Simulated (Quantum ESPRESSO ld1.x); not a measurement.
The numbers below are computed, except where a source is named.
Q: Isoelectronic series with 20 electrons, all held in the configuration [Ar] 3d2, which need not be the ground one along the series. Level of theory: scalar-relativistic Kohn-Sham, LDA (Slater exchange, Perdew-Zunger correlation), spin-polarised, spherical densities, point nucleus; open shells are filled with parallel spins first (ld1.x of Quantum ESPRESSO 7.5). Total energies (hartree) and orbital eigenvalues (hartree) (* marks an orbital that is empty in some or all of the ions):

ion,E (hartree),3d down*,3d up,3p down,3p up
Yb50+,-11746.071,-161.4869,-162.0283,-175.1840,-175.6165
Rn66+,-18753.204,-273.6821,-274.3826,-296.7283,-297.2893
Pu74+,-23084.264,-341.1088,-341.8899,-370.9034,-371.5322
No82+,-28087.374,-416.2424,-417.1049,-454.6496,-455.3493

Estimate the row of Pt58+.

A: E (hartree) -14996.290; 3d down* -213.8438; 3d up -214.4645; 3p down -231.6302; 3p up -232.1259.

Cost: 5 timed runs behind this needed 0.71 to 0.75 s of wall time each (median 0.72 s), on one thread of Intel Xeon at 2.6 GHz. The hosts were shared, so the times are rough.
